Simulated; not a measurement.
The numbers below are computed, except where a source is named.
Question: All-electron atom: Bk78+ in [Ar] 3d1 (the NIST ground configuration). Level of theory: scalar-relativistic Kohn-Sham, SOGGA, spin-polarised, spherical densities, finite nucleus; open shells are filled with parallel spins first (spin-orbit coupling, left out, can overturn this in heavy ions); Fermi nuclear charge, rms radius 5.82 fm (estimated from 0.836 A^(1/3) + 0.57 fm) (a radial shooting solver on a logarithmic mesh with Libxc functionals). Some entries of the table are withheld. Estimate them.

orbital,occ.,eigenvalue (eV),r(max) (bohr),<r> (bohr)
1s up,1,-138909.2,0.007363,0.01260
1s down,1,-138909.0,0.007363,0.01260
2s up,1,-31925.20,0.04432,0.05252
2s down,1,-31917.59,0.04432,0.05251
2p up,3,-27277.13,0.03841,0.04956
2p down,3,-27270.41,0.03840,0.04954
3s up,1,-12438.09,0.1224,0.1298
3s down,1,-12427.99,0.1224,0.1299
3p up,3,-11116.06,(1),0.1328
3p down,3,-11106.36,(2),0.1328
3d up,1,-10237.41,0.1006,0.1190
3d down,0,-10225.05,0.1006,0.1190
4s up,0,-6480.300,0.2482,(3)
4s down,0,-6476.530,0.2483,(4)
4p up,0,(5),0.2587,0.2560
4p down,0,(6),0.2588,0.2561

Answer: 
(1) 3p up r(max) (bohr): 0.1249
(2) 3p down r(max) (bohr): 0.1250
(3) 4s up <r> (bohr): 0.2469
(4) 4s down <r> (bohr): 0.2470
(5) 4p up eigenvalue (eV): -5956.572
(6) 4p down eigenvalue (eV): -5952.990

Time and hardware: the calculation behind this needed 0.19 s of wall time on one thread (processor not recorded).
